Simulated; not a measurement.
`OCOB[SiH3]` + `BO` → `BOCO` + `OB[SiH3]`  (substitution at a C–O bond)

Calculated with an electronic-structure code (gas phase, PBE0-D4/def2-TZVP geometries, no zero-point term in ΔE). CBS: MP2 limit from def2 TZ/QZ plus the TZ coupled-cluster correction, frozen cores. This one scheme is used for every species. Functionals use def2-TZVPP. B3LYP here is the variant with VWN-RPA as its local correlation; programs differ in this. HSE06 is defined as in plane-wave codes. One conformer a species, not always the lowest.

```tsv
level	ΔE (kJ/mol)	difference from CCSD(T)/CBS
LDA (SPW92)	0.3	0.2
PBE-D4	-0.4	-0.5
revPBE-D4	1.6	1.5
BLYP-D4	0.0	-0.1
r2SCAN-D4	0.4	0.3
B97M-V	-0.2	-0.3
PBE0-D4	-0.6	-0.7
B3LYP-D4	-0.6	-0.7
r2SCANh-D4	0.2	0.1
r2SCAN0-D4	-0.1	-0.2
HSE06-D4	-0.9	-1.0
CAM-B3LYP-D4	-1.4	-1.5
ωB97X-V	-0.2	-0.3
ωB97M-V	0.5	0.4
B2PLYP	-3.6	-3.7
PBE-QIDH	-1.5	-1.6
PBE	-4.1	-4.2
revPBE	-6.8	-6.9
BLYP	-7.6	-7.7
PBE0	-3.9	-4.0
B3LYP	-6.5	-6.6
r2SCAN0	-1.4	-1.5
HSE06	-4.0	-4.1
BHLYP	-5.5	-5.6
CAM-B3LYP	-4.9	-5.0
LC-ωPBE	-2.9	-3.0
RPA@PBE/def2-TZVPP	0.5	0.4
HF/def2-SVP	-3.4	-3.5
MP2/def2-SVP	3.3	3.2
CCSD/def2-SVP	2.3	2.2
CCSD(T)/def2-SVP	3.4	3.3
HF/def2-TZVPP	-7.2	-7.3
MP2/def2-TZVPP	0.4	0.3
SCS-MP2/def2-TZVPP	-1.0	-1.1
CCSD/def2-TZVPP	-1.2	-1.3
CCSD(T)/def2-TZVPP	0.2	0.1
HF/def2-QZVPP	-7.6	-7.7
SCS-MP2/def2-QZVPP	-1.3	-1.4
HF/CBS(def2)	-7.7	-7.8
MP2/CBS(def2)	0.3	0.2
CCSD(T)/CBS	0.1	0
```

Largest T1 diagnostic among the species: 0.014.

At CCSD(T), def2-SVP lies +3.3 kJ/mol from the extrapolated value and def2-TZVPP +0.1 kJ/mol. In def2-TZVPP, CCSD(T) changes the Hartree–Fock value by +7.5 kJ/mol (the triples alone add +1.4 kJ/mol) and MP2 changes it by +7.7 kJ/mol.

CCSD(T)/CBS has its own doubt, a few kJ/mol and more with outer-core shells, so smaller differences from it don't rank the levels.

Wall-clock times of runs on species here (5 to 12 atoms): HSE06-D4/def2-TZVPP single point, 0.86 s on 2 threads; CCSD(T)/def2-SVP single point (4 runs), 0.3 to 4.9 s each on 2 to 4 threads; B97M-V/def2-TZVPP single point (4 runs), 2.5 to 8.5 s each on 2 to 4 threads; PBE0-D4/def2-TZVP vibrational analysis (4 runs), 13 s to 2.2 min each on 2 to 4 threads. They ran on various Arm Neoverse and Intel Xeon processors (where recorded). Some hosts were shared, so the times are rough. The program was a development build.
